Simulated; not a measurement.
Harmonic frequencies (cm⁻¹) at PBE0-D4/def2-TZVP from the program: 87, 254, 270, 278, 391, 396, 509, 533, 698, 746, 757, 926, 934, 1011, 1172, 1182, 1262, 1354, 1405, 1645, 3107, 3192, 3779, 3784.

Each molecule was computed in one conformer, which needn't be the lowest.

Question: Which molecule is it?
A. `CC#CS`
B. `CC(=O)OBF`
C. `C=C(F)[SiH3]`
D. `OC1(O)CB1F`

Answer: D.

Wall times of runs on species here: PBE0-D4/def2-TZVP vibrational analysis (4 runs), 94 s to 1.8 min each. They ran on 2 to 4 threads of Arm Neoverse V1 or Arm Neoverse V2 (where recorded). Some shared hosts; development build.
